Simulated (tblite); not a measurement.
Method: GFN2-xTB as coded in tblite; computed harmonic values from a numerical Hessian at the method's own geometry, unscaled. Errors from tens to a few hundred cm⁻¹ against measured bands are possible. Modes of hydrogen on silicon can be 10 to 20 % off. One conformer each. Open shells enter through the occupations alone, without spin polarisation, and single modes of such species can be off by tens of per cent. Thermal functions are those of the rigid rotor and harmonic oscillator, without mixing of conformers.

Problem. Order these by their zero-point energy, highest first (kJ/mol).
A. `C1([C]2C(=O)OC2)CC1` [radical]
B. `C([P-]C=C)C`
C. `CC(C)CN1C=C(F)N=N1`
D. `CC[Si@@H](Cl)[C@@H](C)OC`
E. `CC(=O)C1=C(O)C=CN=C1`

Solution. D (449.0), C (423.2), E (331.2), A (302.3), B (276.8).

```json
{"SMILES": "CC[Si@@H](Cl)[C@@H](C)OC", "atoms": "21", "mass (u)": "152.04", "symmetry number": "1", "modes under 300 cm⁻¹": "12", "ZPE (kJ/mol)": "449.0", "S translation (J/(mol K))": "182.3", "S rotation": "132.1", "S vibration": "261.8", "S spin": "0.0", "S": "576.2", "Cp": "260.2"}
{"SMILES": "CC(C)Cn1cc(F)nn1", "atoms": "20", "mass (u)": "143.09", "symmetry number": "1", "modes under 300 cm⁻¹": "7", "ZPE (kJ/mol)": "423.2", "S translation (J/(mol K))": "181.5", "S rotation": "130.7", "S vibration": "207.2", "S spin": "0.0", "S": "519.4", "Cp": "244.5"}
{"SMILES": "CC(=O)c1cnccc1O", "atoms": "17", "mass (u)": "137.05", "symmetry number": "1", "modes under 300 cm⁻¹": "5", "ZPE (kJ/mol)": "331.2", "S translation (J/(mol K))": "181.0", "S rotation": "129.1", "S vibration": "167.0", "S spin": "0.0", "S": "477.0", "Cp": "221.3"}
{"SMILES": "O=C1OC[C]1C1CC1", "atoms": "15", "mass (u)": "111.04", "symmetry number": "1", "modes under 300 cm⁻¹": "4", "ZPE (kJ/mol)": "302.3", "S translation (J/(mol K))": "178.3", "S rotation": "123.8", "S vibration": "137.4", "S spin": "5.8", "S": "445.2", "Cp": "187.8"}
{"SMILES": "C=C[P-]CC", "atoms": "13", "mass (u)": "87.04", "symmetry number": "1", "modes under 300 cm⁻¹": "4", "ZPE (kJ/mol)": "276.8", "S translation (J/(mol K))": "175.3", "S rotation": "117.7", "S vibration": "110.6", "S spin": "0.0", "S": "403.6", "Cp": "156.6"}
```

Entropies and Cp are for 500 K and 1 bar.

Run times: 4 of the runs behind this (GFN2-xTB harmonic vibrations; inputs of 13 to 21 atoms) took 0.26 to 0.9 s of wall time each, on one thread of various AMD EPYC and Arm Neoverse processors. The hosts were shared, so the times are rough.
